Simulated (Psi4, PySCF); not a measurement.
Conformational energy of SMILES CC(CCC(F)(F)F)(C)C (C₇H₁₃F₃). Scanned: dihedral C2–C5–C6–C7; all other coordinates were relaxed at GFN2-xTB. Points at φ and −φ are mirror images. Heavy atoms are numbered in the order of the SMILES CC(C)(C)CCC(F)(F)F, hydrogens after them in the order of the atoms that carry them; the mirror image has the same energies with the sign of each dihedral reversed.

Computed with: RMP2/3-21G = restricted MP2 (frozen core)/3-21G // GFN2-xTB in PySCF 2.14.0; RHF/3-21G = restricted Hartree-Fock/3-21G, density fitting // GFN2-xTB in PySCF; PBE-D3(BJ)/def2-SVP // GFN2-xTB (Psi4).

Energies relative to the lowest point of each profile, in kJ/mol:

```
φ / °  RMP2/3-21G  RHF/3-21G
-----  ----------  ---------
-160          2.8        3.1
-140          9.3        9.8
-120         10.5       11.8
-100          8.3       11.5
-80           8.4       12.6
-60           4.4       10.8
40           15.3       22.8
60            4.4       10.8
80            8.4       12.6
100           8.3       11.5
140           9.3        9.8
180           0.0        0.0
```

What does PBE-D3(BJ)/def2-SVP give at the same points?

-160: 2.0; -140: 6.4; -120: 7.3; -100: 8.4; -80: 9.1; -60: 8.2; 40: 18.4; 60: 8.2; 80: 9.1; 100: 8.4; 140: 6.4; 180: 0.0 (kJ/mol).
